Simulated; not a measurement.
Which method gave which barrier?

Saddle point of C2H8GaN, closed shell (C₂H₈GaN ([CH3][NH][GaH][CH3]) → CH₄GaN ([CH3][N][GaH]) + CH₄; bonds formed: C2–H5; bonds broken: Ga1–C2, N3–H5), PBE0-D4/def2-TZVP structure:

```json
{"atom": "Ga1", "x (Å)": "0.6169", "y (Å)": "-0.2581", "z (Å)": "1.1332"}
{"atom": "C2", "x (Å)": "1.0522", "y (Å)": "1.6275", "z (Å)": "-0.0317"}
{"atom": "N3", "x (Å)": "-0.4983", "y (Å)": "-0.5586", "z (Å)": "-0.1867"}
{"atom": "C4", "x (Å)": "-1.4367", "y (Å)": "-1.5702", "z (Å)": "-0.5755"}
{"atom": "H5", "x (Å)": "0.1796", "y (Å)": "0.6918", "z (Å)": "-0.3972"}
{"atom": "H6", "x (Å)": "1.4748", "y (Å)": "-0.3169", "z (Å)": "2.4211"}
{"atom": "H7", "x (Å)": "2.1304", "y (Å)": "1.4629", "z (Å)": "-0.1122"}
{"atom": "H8", "x (Å)": "0.8432", "y (Å)": "2.3153", "z (Å)": "0.7928"}
{"atom": "H9", "x (Å)": "0.7670", "y (Å)": "2.1649", "z (Å)": "-0.9436"}
{"atom": "H10", "x (Å)": "-1.1855", "y (Å)": "-1.9806", "z (Å)": "-1.5631"}
{"atom": "H11", "x (Å)": "-2.4519", "y (Å)": "-1.1579", "z (Å)": "-0.6540"}
{"atom": "H12", "x (Å)": "-1.4918", "y (Å)": "-2.4201", "z (Å)": "0.1168"}
```

Program: an electronic-structure code. Basis: def2-TZVPP, with def2-QZVPP for the basis limit. Cores are frozen in the correlated methods. Filled d shells of the heavier atoms are correlated. The def2 sets are not built for correlating such inner shells, so the correlated values are less sure here. Extrapolation: Hartree–Fock as exp(−7.88 √X), correlation as X^−2.97. Four methods, as single points on the PBE0-D4 structures, gave these electronic barriers from the start structure: 2.978, 3.217, 3.321, 4.173 eV.

(1) The methods were, in alphabetical order, BLYP-D4, CCSD(T), HF, PBE0-D4. Which gave which? (A judgement: the text doesn't fix the answer.)

No T1 diagnostic of these runs exceeds 0.022. The restricted Hartree–Fock reference is unstable towards an unrestricted one at one or more of these structures. The end structure is not quite a true minimum (one mode of 72i cm⁻¹).

## Answers

(1) The calculation gives: BLYP-D4 2.978; PBE0-D4 3.217; CCSD(T) 3.321; HF 4.173 eV. For comparison, CCSD(T) at an estimated basis limit (MP2 extrapolated from triple and quadruple zeta, plus CCSD(T) − MP2 in triple zeta) gives 3.336 eV.

Labels in which every atom is bracketed show which atoms are joined, not bond orders.

For scale, one of the runs: CCSD(T)/def2-TZVPP, 253 basis functions, launched by `dft run in.yaml --threads 8 --pin off --events-out ev --progress --plain --max-ram 19148MiB`. The run took 29 s on 8 CPU threads of an AMD EPYC 9R45 (shared host), with 5.7 GiB of host memory at its peak.
